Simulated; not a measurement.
`[SiH3]N[SiH2][SiH2]Cl` + `ClC[TeH]` → `[SiH3][Te]CCl` + `N[SiH2][SiH2]Cl`  (ligand exchange at the Si–N bond)

Calculated with an electronic-structure code (gas phase, PBE0-D4/def2-TZVP geometries, no zero-point term in ΔE). CBS: MP2 limit from def2 TZ/QZ plus the TZ coupled-cluster correction, frozen cores. DFT in def2-TZVPP. HSE06 is defined as in plane-wave codes. def2 core potentials past Kr. For Te outer-core shells are correlated without core-valence functions, which leaves a few kJ/mol of doubt a bond. One conformer a species, not always the lowest.

`[SiH3]N[SiH2][SiH2]Cl`:

Cartesian coordinates in Å:
```
Si -0.524 1.871 -0.470
N 0.928 0.935 -0.445
Si 1.233 -0.558 0.365
Si -0.726 -1.840 0.515
Cl -1.683 -1.800 -1.317
H -1.512 1.141 0.363
H -1.053 2.042 -1.849
H -0.315 3.228 0.105
H 1.711 1.310 -0.961
H 2.244 -1.326 -0.412
H 1.777 -0.394 1.747
H -0.391 -3.255 0.822
H -1.689 -1.356 1.536
```

`ClC[TeH]`:

Cartesian coordinates in Å:
```
Cl -0.311 1.823 1.054
C -0.337 0.196 0.369
Te 1.261 0.015 -1.065
H -0.192 -0.518 1.174
H -1.293 0.047 -0.124
H 0.873 -1.563 -1.408
```

`[SiH3][Te]CCl`:

```xyz
9

Si   -0.717   -1.582    0.154
Te    1.497   -0.477   -0.125
C     0.645    1.509   -0.145
Cl    1.917    2.720   -0.319
H    -0.440   -3.039    0.201
H    -1.378   -1.149    1.413
H    -1.619   -1.273   -0.985
H     0.128    1.689    0.794
H    -0.033    1.602   -0.989
```

`N[SiH2][SiH2]Cl`:

Z-matrix (Å, degrees):
```
Si
Si 1 2.342
N 1 1.718 2 105.7
H 1 1.495 2 108.2 3 -125.3
H 1 1.488 2 110.9 3 117.7
Cl 2 2.076 1 106.4 3 45.5
H 2 1.485 1 113.6 3 163.4
H 2 1.485 1 113.3 3 -71.8
H 3 1.008 1 118.9 2 -45.8
H 3 1.007 1 120.6 2 170.4
```

(1) Is it downhill or uphill in electronic energy at CCSD(T)/CBS, and by how much? (Estimate.)

(2) What do these levels give: LDA (SPW92), BLYP-D4, PBE0-D4, r2SCANh-D4, HSE06-D4, PBE-QIDH, r2SCAN, r2SCAN0, CAM-B3LYP, CCSD(T)/def2-SVP, CCSD/def2-TZVPP, CCSD(T)/def2-TZVPP? (Estimate.)

Largest T1 diagnostic among the species: 0.011.

Results:

(1) Computed: Downhill: ΔE = -0.06 eV.

(2) The program gave: LDA (SPW92) -0.11, BLYP-D4 -0.04, PBE0-D4 -0.13, r2SCANh-D4 -0.09, HSE06-D4 -0.14, PBE-QIDH -0.10, r2SCAN -0.10, r2SCAN0 -0.10, CAM-B3LYP -0.01, CCSD(T)/def2-SVP 0.02, CCSD/def2-TZVPP 0.01, CCSD(T)/def2-TZVPP -0.01 eV.

Leaving LDA and LC-ωPBE aside and taking each functional with its dispersion term where it has one, the values, not all of them listed here, spread over 0.19 eV, from PBE-D4 to CAM-B3LYP-D4. LDA lies +0.09 eV from PBE without D4. From BLYP to BHLYP (50 % exact exchange), in def2-TZVPP and without D4, ΔE moves by +0.10 eV. The D4 term adds +0.06 eV with B3LYP and +0.03 eV with PBE0; it sums over pairs of atoms, weighted by their polarisabilities, and B3LYP, whose exchange is more repulsive, gets the larger term.

B3LYP here is the variant with VWN-RPA as its local correlation; programs differ in this.

Wall-clock times of runs on species here (6 to 13 atoms): BLYP-D4/def2-TZVPP single point (4 runs), 1.9 to 3.4 s each; LC-wPBE/def2-TZVPP single point (4 runs), 2.4 to 4.2 s each; CCSD(T)/def2-SVP single point (4 runs), 2.2 to 7 s each; B3LYP-D4/def2-TZVPP single point (4 runs), 3.4 to 14 s each; PBE0-D4/def2-TZVP relaxation (4 runs), 20 s to 1.7 min each; CCSD(T)/def2-TZVPP single point (4 runs), 51 s to 10 min each. They ran on 2 to 4 threads of Arm Neoverse V1 or Intel Xeon at 2.5 GHz (where recorded). Some hosts were shared, so the times are rough. The program was a development build.
